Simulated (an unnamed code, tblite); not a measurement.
**Ligand exchange: C3H8AlF + C3H7FO → C3H9AlO + C3H6F2**

Species: C3H8AlF `C[CH2][Al]([CH3])[F]`, singlet; C3H7FO `CC(O)CF`, singlet; C3H9AlO `C[CH2][Al]([CH3])[OH]`, singlet; C3H6F2 `CC(F)CF`, singlet. The partners trade F for OH: Al–F and C–OH bonds give way to Al–OH and C–F.

Shapes, held fixed at every level: PBE0-D4/def2-TZVP. Flexible molecules stand in one conformer, not always the lowest. Programs: unnamed code, tblite 0.8.0. Electronic energies: no zero-point or thermal term.

```tsv
level	kind	ΔE (kJ/mol)	less CCSD(T)/CBS estimate	core time (sum over the molecules)
GFN2-xTB	semi-empirical	+67.5	+13.0	-
PBE-D4/def2-TZVPP	GGA	+49.6	-4.9	33 s
r2SCAN-D4/def2-TZVPP	meta-GGA	+49.2	-5.3	62 s
B3LYP-D4/def2-TZVPP	global hybrid	+49.5	-5.0	64 s
PBE0-D4/def2-TZVPP	global hybrid	+51.0	-3.5	41 s
B2PLYP/def2-TZVPP	double hybrid	+50.7	-3.8	77 s
CCSD(T)/def2-TZVPP	coupled cluster or CI	+53.3	-1.2	40 min
CCSD(T)/CBS estimate	coupled cluster or CI	+54.5	0.0	46 min
```

The highest level, CCSD(T)/CBS estimate, gives ΔE = +54.5 kJ/mol; the levels span +49.2 to +67.5. The column of differences is taken from that level and isn't an error. No measured value is set beside it here. The CBS estimate extrapolates MP2 from def2-TZVPP and def2-QZVPP and adds CCSD(T) − MP2 in the triple-zeta set, cores frozen. Core time is wall time times threads, on shared x86 and Arm servers, and rough.

Cost: wall time, on various Arm Neoverse and Intel Xeon processors (where recorded). CCSD(T)/def2-TZVPP single point in the unnamed code (4 runs, 11 to 14 atoms), 1.8 to 4.1 min each on 4 threads. Each time covers all that its run computed. Some hosts were shared with other jobs. The unnamed code was a development build.
